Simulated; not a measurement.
Kinetic energies: the exact non-interacting value of the Kohn-Sham orbitals and orbital-free approximations, as 100 (|E| - |E exact|)/|E exact|, negative where the magnitude is too small. Species: Cd7+ [Kr] 4d5; Ag6+ [Kr] 4d5; Sb [Kr] 4d10 5s2 5p3; Ga3+ [Ar] 3d10; O6+ [He]. Calculated with a radial shooting solver on a logarithmic mesh with Libxc functionals: non-relativistic Kohn-Sham, exchange-only B88, spin-polarised, spherical densities, point nucleus. Every spin shell is full or empty, so the densities are truly spherical. Functionals are evaluated on that one density, not self-consistently.

exact (hartree): Cd7+ 5451.40; Ag6+ 5188.17; Sb 6313.48; Ga3+ 1921.44; O6+ 59.0782
Thomas-Fermi: Cd7+ -5.36; Ag6+ -5.39; Sb -5.26; Ga3+ -6.27; O6+ -8.77
von Weizsacker: Cd7+ -57.71; Ag6+ -57.45; Sb -58.72; Ga3+ -51.14; O6+ 0.00
TF + vW: Cd7+ +36.92; Ag6+ +37.15; Sb +36.02; Ga3+ +42.59; O6+ +91.23
TF + vW/9: Cd7+ -0.67; Ag6+ -0.67; Sb -0.67; Ga3+ -0.84; O6+ +2.34
TF + vW/5: Cd7+ +3.09; Ag6+ +3.12; Sb +3.00; Ga3+ +3.50; O6+ +11.23
LC94: Cd7+ +0.08; Ag6+ +0.08; Sb +0.07; Ga3+ -0.08; O6+ +1.87
APBEK: Cd7+ +0.14; Ag6+ +0.14; Sb +0.12; Ga3+ 0.00; O6+ +1.73
revAPBEK: Cd7+ +0.32; Ag6+ +0.32; Sb +0.30; Ga3+ +0.24; O6+ +2.62
Perdew 92: Cd7+ -0.66; Ag6+ -0.66; Sb -0.66; Ga3+ -0.83; O6+ +2.37
Thakkar: Cd7+ -0.54; Ag6+ -0.53; Sb -0.57; Ga3+ -0.54; O6+ +2.09
Pearson: Cd7+ -0.93; Ag6+ -0.93; Sb -0.91; Ga3+ -1.26; O6+ -2.68
LKT: Cd7+ +19.61; Ag6+ +19.75; Sb +19.04; Ga3+ +23.11; O6+ +62.03
PG1: Cd7+ +15.43; Ag6+ +15.54; Sb +14.95; Ga3+ +18.31; O6+ +54.64
DePristo-Kress: Cd7+ -0.07; Ag6+ -0.07; Sb -0.09; Ga3+ -0.18; O6+ +2.46
Ernzerhof: Cd7+ -0.37; Ag6+ -0.37; Sb -0.40; Ga3+ -0.46; O6+ +6.16

Timing: 5 timed runs behind this needed 0.06 to 0.26 s of wall time each (median 0.2 s), on one thread (processor not recorded).
